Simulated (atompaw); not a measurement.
# Zn: variants of one PAW (atompaw) potential

Base potential:

atompaw 4.2.0.5 input, output lines left out:

```
Zn 30
LDA-PW scalarrelativistic loggrid 1500 logderivrange -3 5 201
4 4 3 0 0 0
4 1 0
0 0 0
c
c
c
v
c
c
v
v
2
2.45 1.80 2.00 1.60
y
-0.1
n
y
0.65
n
y
-0.15
n
custom polynom vanderbiltortho besselshape
3 -0.5 ultrasoft
2.30
2.30
2.45
2.45
1.30
1.30
```

Cutoffs, loose and tight: the cutoffs (Ry, on a coarse ladder) from which the occupation-weighted sum of valence levels, in a spherical-Bessel basis at the reference potential, stays within 10 and 1 mRy of its value at 400 Ry. They see the waves, projectors and local potential, not the compensation charge or the core. A dash means not determined.

```csv
change,outcome,"cutoff, loose","cutoff, tight",bound ghosts
base,generated,90 Ry,160 Ry,none
"local potential ultrasoft scheme with l = 3 at -0.5 Ry, radius 1.82 bohr",generated,90 Ry,160 Ry,none
core correction smooth core density matched at 1.68 bohr,generated,90 Ry,160 Ry,none
"all radii scaled by about 1.07 (s 2.46, p 2.62, d 1.40 bohr); local potential ultrasoft scheme with l = 3 at -0.5 Ry, radius 2.14 bohr; augmentation besselshape compensation charge, radius 1.92 bohr; PAW radius 2.62 bohr; waves and projectors: custom polynom vanderbiltortho; core correction smooth core density matched at 1.72 bohr",generated,80 Ry,140 Ry,none
wave 4p (bound): rc 2.45 bohr becomes 4p (bound): rc 2.20 bohr,generated,90 Ry,160 Ry,none
"augmentation besselshape compensation charge, radius 1.80 bohr; PAW radius 2.45 bohr; waves and projectors: custom rrkj gramschmidtortho",generated,80 Ry,120 Ry,none
wave 3d channel at -0.15 Ry: rc 1.30 bohr becomes 3d channel at 0.49 Ry: rc 1.30 bohr,generated,90 Ry,160 Ry,none
```

Problem. What comes out with this change to the base: wave 4s channel at -0.1 Ry: rc 2.30 bohr becomes 4s channel at -0.1 Ry: rc 1.76 bohr?

Solution. outcome: failed: atompaw: The overlap operator has at least one negative eigenvalue!. Cause: the overlap operator built from these waves and projectors is not positive definite.

Run times: 8 timed runs behind this (1 unconverged or failed) lasted 8.3 to 12 s of wall time each (median 11 s), on one thread (processor not recorded).
